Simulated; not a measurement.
All-electron atom: the caesium ion Cs+ in [Xe] (the NIST ground configuration). All-electron calculation, scalar-relativistic Kohn-Sham, SCAN, spin-unpolarised, spherical densities, finite nucleus; meta-GGA in the generalised Kohn-Sham scheme; Fermi nuclear charge, rms radius 4.8041 fm. Program: a radial shooting solver on a logarithmic mesh with Libxc functionals.

Normalised radial functions P(r) = r R(r), r in bohr:

```
   r/bohr * 4d, o 5p (the largest magnitude, 1.21, reaches the edge; | marks zero, & curves that meet)
 0.003265                             &
  0.00377                             &
  0.00432                             &
 0.004989                             &
 0.005761                             &
 0.006601                             &
 0.007623                             &
 0.008804                             &
  0.01009                             *o
  0.01165                             *o
  0.01345                             *o
  0.01541                             *o
   0.0178                             *o
  0.02056                             * o
  0.02355                             * o
   0.0272                             |*o
  0.03141                             |* o
  0.03599                             |* o
  0.04156                             | * o
    0.048                             |  *o
  0.05499                             |   &
  0.06351                             |   o*
  0.07335                             |  o  *
  0.08403                             |  o    *
  0.09705                             | o      *
   0.1121                             o          *
   0.1284                            o|            *
   0.1483                          o  |             *
   0.1713                        o    |              *
   0.1962                       o     |             *
   0.2266                       o     |            *
   0.2617                        o    |        *
   0.2998                          o  |    *
   0.3463                           * o
   0.3999                    *        |   o
   0.4581              *              |      o
   0.5291        *                    |        o
   0.6111    *                        |        o
   0.7001  *                          |      o
   0.8085   *                         |  o
   0.9337      *                    o |
     1.07          *           o      |
    1.235              *  o           |
    1.427             o     *         |
    1.635           o          *      |
    1.888           o             *   |
     2.18             o             * |
    2.498               o            *|
    2.885                  o          *
    3.332                      o      *
    3.817                        o    *
    4.408                          o  *
    5.091                            o*
    5.832                            o*
    6.736                             &
```

4d: eigenvalue -80.795 eV, 1 radial node at r = 0.334 bohr, <r> = 0.837 bohr, 90 % of the charge inside 1.27 bohr. 5p: eigenvalue -19.094 eV, 3 radial nodes at r = 0.114, 0.343, 0.891 bohr, <r> = 2.06 bohr, 90 % of the charge inside 3.04 bohr.

Timing: the run behind this took 0.12 s of wall time on one thread (processor not recorded).
